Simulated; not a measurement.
C2H5GeN, SMILES `C=[CH][Ge][NH2]` (lower singlet) (charge 0, multiplicity 1). This singlet lies 2.04 eV below the relaxed triplet at the level frozen-core SC-NEVPT2@CASSCF(2e,2o)/cc-pVTZ.

Cartesian coordinates (Å):
```xyz
9

C     -1.9471    -0.0972    -0.2313
C     -0.6242    -0.2561    -0.2118
Ge     0.5286     1.1401    -1.0034
N      2.1058     0.3023    -0.6527
H     -2.4037     0.7865    -0.6737
H     -2.6386    -0.8251     0.1870
H     -0.2192    -1.1607     0.2453
H      2.2038    -0.5904    -0.1930
H      2.9947     0.7004    -0.9085
```
Charge 0, multiplicity 1.

### Question
Give the natural occupations of the active orbitals, the CASSCF energy and the corrected energy for frozen-core SC-NEVPT2@CASSCF(2e,2o)/cc-pVTZ // PBE0-D3(BJ)/def2-TZVP.

### Answer

```yaml
natural_occupations: 1.92, 0.08
CASSCF energy: -2208.5564 Ha
corrected_energy: -2209.2466 Ha
```
